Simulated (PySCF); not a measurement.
Isomers of C8H8N2, one GFN2-xTB conformer each. Single-point energies are computed at PBE0/pcSseg-1 (PySCF, gas phase, no added dispersion term), electronic only.

Question: Rank them by PBE0/pcSseg-1 energy, lowest first (kcal/mol).
A. `[CH:1]#[C:2][c:3]1[cH:4][n:5][n:6][cH:7][c:8]1[CH2:9][CH3:10]` with C7–C8–C9–C10 95°
B. `c1c(nnc(c1C)C)C#C`
C. `[CH:1]#[C:2][c:3]1[cH:4][cH:5][n:6][n:7][c:8]1[CH2:9][CH3:10]` with N7–C8–C9–C10 -98°
D. `Cc1ccc2nccn2c1`
E. `Cc1ccc2cn[nH]c2c1`
F. `[CH:1]#[C:2][c:3]1[cH:4][cH:5][n:6][n:7]1[CH:8]1[CH2:9][CH2:10]1` with N6–N7–C8–C9 35°
G. `[CH:1]#[C:2][c:3]1[cH:4][cH:5][n:6][n:7]1[CH2:8][CH:9]=[CH2:10]` with N6–N7–C8–C9 -91°, N7–C8–C9–C10 -125°

Answer: D (0.0), E (2.9), B (67.9), C (70.7), A (71.5), G (75.5), F (76.9).

As drawn, the highest has a three-membered ring, a C≡C bond and an N–N linkage, which the lowest lacks. Neighbours under 2.5 kcal/mol apart (C#Cc1ccnnc1CC and C#Cc1cnncc1CC; C#Cc1ccnn1CC=C and C#Cc1ccnn1C1CC1) can change places with a better method, another conformer or zero-point energy. GFN2-xTB itself gives, in the same order: 0.0, 13.6, 69.9, 74.1, 74.2, 77.4, 70.2. Both levels put the same isomer lowest; measured from each level's own lowest isomer, the values differ by up to 10.7 kcal/mol (Cc1ccc2cn[nH]c2c1: 13.6 against 2.9).

Q: Which frontier levels, dipoles and rotational constants go with these structures?

A: 
```csv
SMILES,"HOMO (eV, PBE0/pcSseg-1)",LUMO (eV),dipole (D),"A, B, C (MHz)"
Cc1ccc2nccn2c1,-6.12,-0.94,3.76,"3595, 1100, 846.9"
Cc1ccc2cn[nH]c2c1,-6.47,-0.72,2.17,"3532, 1056, 817.1"
C#Cc1cc(C)c(C)nn1,-6.59,-1.45,4.67,"3060, 931.1, 720.3"
C#Cc1ccnnc1CC,-6.72,-2.00,4.00,"1942, 1325, 841.4"
C#Cc1cnncc1CC,-6.70,-1.96,4.78,"1909, 1306, 828.4"
C#Cc1ccnn1CC=C,-6.85,-0.69,1.80,"1866, 1270, 822.2"
C#Cc1ccnn1C1CC1,-6.84,-0.66,1.63,"1969, 1296, 832.9"
```

Time and hardware: 7 timed runs behind this (PBE0/pcSseg-1 NMR shielding; inputs of 18 atoms) took 29 s to 1.8 min of wall time each (median 61 s), on one thread of various Arm Neoverse and Intel Xeon processors (where recorded). Some hosts were shared with other jobs.
